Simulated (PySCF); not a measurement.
CH$_{5}$BrSn (SMILES [CH3][SnH2][Br]), singlet, at a GFN2-xTB geometry (such geometries of metal compounds can be far from the true shape) (all electrons, no relativity); CASSCF(4,3)/STO-3G run with PySCF.

A correct input:

Here is a job for PySCF.
```python
from pyscf import gto, scf, mcscf
import numpy

mol = gto.M(
    atom='''
Sn   -0.28179657   -0.76548953    0.24202576
C    -2.36579396   -0.17329899    0.27080454
Br    1.02650368    1.22007410   -0.43993102
H     0.12466349   -1.96348061   -0.89165039
H     0.37191544   -1.22239014    1.74189340
H    -2.49790301    0.62886052    0.98925822
H    -2.99280338   -1.01154073    0.54705195
H    -2.64890928    0.18022777   -0.71508302
''',
    basis='sto-3g',
    verbose=4,
)

mf = scf.RHF(mol)
mf.kernel()
mc = mcscf.CASSCF(mf, 3, 4)
mc.fix_spin_(ss=0.0)
mc.kernel()
occ = numpy.linalg.eigvalsh(mc.fcisolver.make_rdm1(mc.ci, mc.ncas, mc.nelecas))[::-1]
ss = mc.fcisolver.spin_square(mc.ci, mc.ncas, mc.nelecas)[0]
print('natural occupations', occ.round(4), ' <S^2>', round(ss, 4))
```

It converges to -8548.37217 Eh.

Edit:
```diff
 mf.kernel()
-mc = mcscf.CASSCF(mf, 3, 4)
+mc = mcscf.CASSCF(mf, 4, 3)
 mc.fix_spin_(ss=0.0)
```

Q: What does the program do after this edit?

A: The numbers of orbitals and electrons are swapped; PySCF takes orbitals first. The run stops with an error: `AssertionError`.

Edit:
```diff
 mf.kernel()
-mc = mcscf.CASSCF(mf, 3, 4)
+mc = mcscf.CASSCF(mf, 56, 4)
 mc.fix_spin_(ss=0.0)
```

Q: What does the program do after this edit?

A: The active space reaches past the basis. The run stops with an error: `AssertionError`.
